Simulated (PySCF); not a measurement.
Al(OH)3(SH2) (AlH5O3S), SMILES S.[OH][Al]([OH])[OH] (of its parts, which are bonded in the computed structure), neutral, multiplicity 1. Atoms are numbered in the order given.

```xyz
10

Al     0.5759     0.1696    -0.3172
O      0.5198     1.7714     0.3147
H      1.2409     2.1053     0.8565
O      1.9095    -0.7854     0.1815
H      2.1120    -1.6396    -0.2089
O     -0.2674    -0.1272    -1.7980
H     -0.0339     0.3461    -2.6023
S     -1.5205    -0.6309     0.9650
H     -1.6536     0.6770     1.2931
H     -2.1197    -0.4692    -0.2404
```
Charge 0, spin multiplicity 1.

The structure is a stationary point at B3LYP-D3(BJ)/def2-SVP. The structure was generated by enumeration; whether it is a known compound was not checked. Other conformers were not sampled.

Two levels are set side by side: PBE/pcSseg-1 (PySCF) and B3LYP/pcSseg-1 (PySCF). GIAO shifts against H2O (¹⁷O), H2S (³³S), TMS (¹H) at the same level; non-relativistic, no solvent, atoms listed together averaged. Differences are taken from unrounded values.

```
quantity            B3LYP   PBE  PBE minus B3LYP
------------------  -----  ----  ---------------
δ(³³S) of S8 (ppm)   44.4  50.4              6.1
```

Rough cost on one machine, each run with all the roots and properties that it gave: B3LYP against PBE within a factor of 2.
